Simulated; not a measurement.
All-electron atom: Np IV in [Rn] 5f4 (the NIST ground configuration). Method: scalar-relativistic Kohn-Sham, r2SCAN, spin-polarised, spherical densities, finite nucleus; open shells are filled with parallel spins first (spin-orbit coupling, left out, can overturn this in heavy ions); meta-GGA in the generalised Kohn-Sham scheme; Fermi nuclear charge, rms radius 5.7436 fm; computed with a radial shooting solver on a logarithmic mesh with Libxc functionals.

Radial electron density D(r) = 4 pi r^2 rho(r):

```
   r/bohr * D(r) (the largest magnitude, 183, reaches the edge; | marks zero)
 0.001297 |         *
 0.001744 |             *
 0.002326 |                  *
 0.003128 |                        *
 0.004205 |                               *
 0.005608 |                                    *
  0.00754 |                                       *
  0.01014 |                                       *
  0.01352 |                                    *
  0.01818 |                                   *
  0.02444 |                                        *
   0.0326 |                                                  *
  0.04383 |                                                      *
  0.05892 |                                               *
  0.07859 |                                           *
   0.1057 |                                                   *
   0.1421 |                                               *
   0.1895 |                                 *
   0.2547 |                                    *
   0.3425 |                                 *
   0.4568 |                 *
   0.6142 |           *
   0.8257 |         *
    1.101 |    *
    1.481 |  *
    1.991 | *
    2.655 *
     3.57 *
    4.799 *
```

D(r) has 4 maxima, at r = 0.00837, 0.0418, 0.116, 0.287 bohr, and minima at 0.0169, 0.0737, 0.205 bohr, inside which lie 1.83, 10.84, 30.10 electrons.

Cost: the run behind this needed 0.42 s (wall time) on one thread (processor not recorded).
